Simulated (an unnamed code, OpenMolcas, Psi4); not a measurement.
A small benchmark: atomisation enthalpy at 298 K

6 molecules with two or more fluorines; the atomisation enthalpy at 298 K in kJ/mol, computed less measured. Shapes, held fixed at every level: PBE0-D4/def2-TZVP. Thermal terms are harmonic and unscaled (PBE0-D4/def2-TZVP); the spin-orbit lowering of the free atoms is taken from their spectra. Programs: unnamed code, OpenMolcas 26.06, Psi4 1.11. A level may come from different programs for different species; with the same settings they agree closely. Measured values: Active Thermochemical Tables, CRC Handbook of Chemistry and Physics, NIST-JANAF tables.

Levels: A = B3LYP/6-31G* (Cartesian functions); B = MP2/def2-SVP; C = MP2/def2-TZVPP.

| molecule | from tabulated heats | A | B | C |
| --- | --- | --- | --- | --- |
| BClF2 (chlorodifluoroborane) | 1736 | -5 | +24 | +55 |
| NF3 (nitrogen trifluoride) | 843 | +29 | -80 | +7 |
| CClF3 (SMILES FC(F)(F)Cl) | 1787 | -13 | -8 | +50 |
| C2HClF2 (SMILES FC(F)=CCl) | 2247 | +19 | -7 | +66 |
| C2H4F2 (SMILES CC(F)F) | 2965 | -2 | -83 | -6 |
| Si(CH3)F3 (methyltrifluorosilane) | 3292 | -43 | -118 | +62 |

Task: Which level does best on this set, which worst, and which err to one side?

Result: 
```csv
level,kind,mean error,mean absolute error,worst case
B3LYP/6-31G* (Cartesian functions),global hybrid,-2.5,18.5,Si(CH3)F3
MP2/def2-SVP,perturbation theory,-45.3,53.3,Si(CH3)F3
MP2/def2-TZVPP,perturbation theory,+39.0,41.0,C2HClF2
```

On this set B3LYP/6-31G* (Cartesian functions) has the smallest mean absolute error and MP2/def2-SVP the largest. B3LYP/6-31G* (Cartesian functions) is too low in 4 of 6; MP2/def2-SVP is too low in 5 of 6; MP2/def2-TZVPP is too high in 5 of 6. The heats of NF3 come from older tables and can be uncertain by 10 kJ/mol or more. The tabulated values of BClF2, C2HClF2, Si(CH3)F3 are in doubt (older tables, estimates, or at odds with other calculations) and kept here. Over the 3 molecules whose values aren't doubted the mean absolute errors are A 14.7; B 57.0; C 21.0. Correlated wave functions converge slowly with the basis. The set is small.

Time and hardware: PBE0-D4/def2-TZVP vibrational analysis in the unnamed code (6 runs, 4 to 8 atoms), 17 to 87 s each on 2 to 4 threads. Some hosts were shared, and the unnamed code was a development build.
